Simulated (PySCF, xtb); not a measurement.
Ga(H)2(Me)(OH2) (CH7GaO), SMILES O.[CH3][GaH2] (of its parts, which are bonded in the computed structure), neutral, multiplicity 1.

GFN2-xTB (xtb) at its own geometry gives an orbital gap of 6.64 eV and a dipole moment of 4.89 D.

Coordinates come from a ωB97X-D3(BJ)/def2-SVP optimisation.

### Question
What does HF/def2-TZVPD in PySCF give? (Estimate from the structure and the level; the computed values follow.)

### Answer
gap 11.34 eV (levels -10.27 and 1.07 eV), dipole 3.61 D.
